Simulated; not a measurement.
Reactions of C2H8O2Si (`OCC[SiH2]O`).

Gas-phase electronic energies from the program, PBE0-D4/def2-TZVP geometries. CBS: MP2 limit from def2 TZ/QZ plus the TZ coupled-cluster correction, frozen cores. This one scheme is used for every species. Functionals use def2-TZVPP. Elements past krypton have def2 core potentials. For Ge, Sn outer-core shells are correlated without core-valence functions, which leaves a few kJ/mol of doubt a bond. Scalar relativity is left out up to krypton. One conformer a species, not always the lowest.

```csv
reaction,CCSD(T)/CBS(def2) (kcal/mol)
`OCC[SiH2]O` + `C=CC(F)Cl` → `O[SiH2]C(F)Cl` + `C=CCCO`,7.6
`OCC[SiH2]O` + `[OH][GeH2][OH]` → `O[SiH2][O][GeH2][OH]` + ethanol,?
`OCC[SiH2]O` + `PS` → `O[SiH2]PS` + ethanol,-3.9
`OCC[SiH2]O` + NH₃ → `NCCO` + silanol,19.9
`OCC[SiH2]O` + `NC[SiH](O)O` → `O[SiH2]C[SiH](O)O` + `NCCO`,-8.6
`OCC[SiH2]O` + `[SiH3][SnH3]` → `O[SiH2][SiH2][SnH3]` + ethanol,1.5
`OCC[SiH2]O` + H₂ → `C[SiH2]O` + CH₃OH,?
`OCC[SiH2]O` + `S=C[SiH2]S` → `O[SiH2]C=S` + `OCC[SiH2]S`,-0.4
`OCC[SiH2]O` + `O[SiH](O)C[SiH](Cl)Cl` → `OCC[SiH2]Cl` + `O[SiH](O)C[SiH](O)Cl`,?
`OCC[SiH2]O` + `N#CN` → `N#CN[SiH2]O` + ethanol,-15.4
```

(1) Fill in the missing values. (Best estimate.)

Largest T1 diagnostic: 0.015, for `O[SiH2]C=S`.

## Answers

(1) The program gave: `OCC[SiH2]O` + `[OH][GeH2][OH]` → `O[SiH2][O][GeH2][OH]` + ethanol: -29.2 kcal/mol; `OCC[SiH2]O` + H₂ → `C[SiH2]O` + CH₃OH: -10.5 kcal/mol; `OCC[SiH2]O` + `O[SiH](O)C[SiH](Cl)Cl` → `OCC[SiH2]Cl` + `O[SiH](O)C[SiH](O)Cl`: -3.9 kcal/mol.

Wall-clock times of runs on species here (2 to 14 atoms): PBE0-D4/def2-TZVPP single point (27 runs), 0.05 to 13 s each on 2 to 4 threads, plus one NVIDIA H100 GPU for 3 of the runs; PBE0-D4/def2-TZVP vibrational analysis (18 runs), 0.15 s to 4.9 min each on 2 to 4 threads. They ran on various AMD EPYC, Arm Neoverse and Intel Xeon processors (where recorded). Some hosts and some GPUs were shared, and the program was a development build.
